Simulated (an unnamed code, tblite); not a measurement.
Isomers of Ge5C (singlet), found by a short tight-binding search and relaxed with PBE-D4/def2-SVP in the unnamed code.

The xTB rows come from tblite. B3LYP takes the VWN-RPA correlation. Correlated methods freeze 46 core orbitals; core or outer-core shells of Ge are correlated, in sets that lack core-valence functions.

Run but left out: HF/def2-SVP (C: restricted singlet, unstable towards broken spin symmetry).

C: The restricted singlet is unstable towards broken spin symmetry in Hartree–Fock (as tested in another run); at PBE-D4/def2-TZVP, r2SCAN-D4/def2-TZVP, B3LYP-D4/def2-TZVP, PBE0-D4/def2-TZVP and others this wasn't settled. At CCSD(T)/def2-SVP the restricted singlet (for correlated methods, its reference) is unstable: a solution with broken spin symmetry lies lower.

Other spin states weren't relaxed.

A:

Cartesian coordinates in Å:
```
Ge -1.717 1.068 1.014
Ge 0.650 0.202 1.389
Ge -0.285 1.055 -1.095
Ge -1.278 -1.389 0.005
Ge 2.153 -0.042 -0.826
C 0.477 -0.894 -0.487
```

B:

Cartesian coordinates in Å:
```
Ge -1.818 -0.681 0.066
Ge 0.357 -1.152 -1.528
Ge -0.538 1.493 1.127
Ge 0.525 -0.992 1.166
Ge 1.738 0.834 -0.246
C -0.263 0.498 -0.585
```

C:

```xyz
6

Ge    0.6434    1.6473    1.9442
Ge   -1.2421   -0.8010   -2.5590
Ge   -1.7542   -0.1439   -0.2172
Ge    1.7899   -0.4871    1.1915
Ge    0.6414   -0.6333   -1.0574
C    -0.0784    0.4180    0.6979
```

**Question.** Estimate which lies lowest at each level, and how far above it the others are (kJ/mol).

**Answer.** 
| level | A | B | C |
| --- | --- | --- | --- |
| GFN1-xTB | 20.2 | 0.0 | 31.9 |
| GFN2-xTB | 36.7 | 0.0 | 164.3 |
| PBE-D4/def2-TZVP | 45.2 | 0.0 | 168.8 |
| r2SCAN-D4/def2-TZVP | 44.8 | 0.0 | 170.8 |
| B3LYP-D4/def2-TZVP | 35.1 | 0.0 | 151.0 |
| PBE0-D4/def2-TZVP | 46.0 | 0.0 | 185.0 |
| r2SCAN0-D4/def2-TZVP | 47.2 | 0.0 | 187.2 |
| MP2/def2-SVP | 67.2 | 0.0 | 217.6 |
| CCSD/def2-SVP | 34.7 | 0.0 | 164.7 |
| CCSD(T)/def2-SVP | 38.3 | 0.0 | 165.2 |
Point groups (tolerance 0.1 Å): A Cs, B not assigned, C not assigned. Lower isomers may exist.

Time and hardware (inputs of 6 atoms): wall time on Intel Xeon 6975P-C. For example: r2SCAN-D4/def2-TZVP single point in the unnamed code (3 runs), 5.5 to 6.5 s each on 4 threads; PBE0-D4/def2-TZVP single point in the unnamed code (3 runs), 7.5 to 9 s each on 4 threads; CCSD(T)/def2-SVP single point in the unnamed code (3 runs), 23 to 40 s each on 4 threads. The times give a sense of scale, and aren't a controlled comparison. The hosts were shared, so the times are rough. The unnamed code was a development build.
